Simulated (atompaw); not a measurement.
**Pseudopotential generation for neodymium: PAW (atompaw), PBEsol, scalar-relativistic.**

```json
{
  "Element": "Nd",
  "Generator": "atompaw 4.2.0.5",
  "Type": "PAW",
  "Functional": "PBEsol",
  "Relativity": "scalar-relativistic",
  "Frozen core": "[Kr] 4d10 4f3",
  "Valence charge": "11",
  "Reference configuration": "5s2 5p6 5d1 6s2 6p0",
  "Partial waves": "5s (bound): rc 1.95 bohr; 6s (bound): rc 2.25 bohr; 5p (bound): rc 2.00 bohr; 6p (bound, empty): rc 2.45 bohr; 5d (bound): rc 3.00 bohr; 5d channel at 1.75 Ry: rc 3.00 bohr",
  "Local potential": "ultrasoft scheme with l = 3 at 0.5 Ry, radius 2.05 bohr",
  "Core correction": "smooth core density matched at 2.30 bohr",
  "Augmentation charge": "sinc compensation charge, radius 2.20 bohr; PAW radius 3.00 bohr; waves and projectors: custom rrkj gramschmidtortho"
}
```

All-electron outer shells of the reference configuration (PBEsol, scalar-relativistic, ld1.x):

| shell | level (eV) | outermost node (bohr) | outermost maximum (bohr) |
| --- | --- | --- | --- |
| 4d | -123.03 | 0.29 | 0.62 |
| 5s | -43.72 | 0.72 | 1.31 |
| 5p | -24.68 | 0.77 | 1.46 |
| 4f | -6.94 | – | 0.65 |
| 6s | -3.89 | 1.74 | 3.60 |
| 5d | -2.94 | 0.87 | 2.08 |
| 6p | -1.33 | 2.07 | 4.74 |

(1) Estimate the cutoffs (Ry, on a coarse ladder) from which the occupation-weighted sum of valence levels, in a spherical-Bessel basis at the reference potential, stays within 10 and 1 mRy of its value at 400 Ry.

(2) What does a ghost test show?

(3) Is the overlap operator S = 1 + Σ q|β⟩⟨β| positive definite (Bessel basis up to 400 Ry)?

Results:

(1) 18 Ry and 35 Ry.

(2) No extra level below or beside the all-electron valence levels (s, p, d, f tested).

(3) Yes: its lowest eigenvalue is 0.09 (s channel).

The atompaw run behind this needed 13 s of wall time on one thread (processor not recorded).
